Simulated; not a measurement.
Species: H$_{4}$BN$_{2}$, SMILES `N[B-]N` (charge -1, multiplicity 1).

Question: Give a relaxed geometry from PBE0-D3(BJ)/def2-TZVPD.

Answer: This is not unique; one that fits is the end point of this relaxation (other conformers can exist; outside a Z-matrix the atoms follow the SMILES, hydrogens last).
Z-matrix (Å, degrees):
```
B
N 1 1.4295
H 2 0.9993 1 123.19
H 2 1.0269 3 113.84 1 -179.40
N 1 1.4296 2 113.66 3 -179.64
H 5 0.9993 1 123.19 2 -179.71
H 5 1.0270 6 113.84 1 -179.70
```
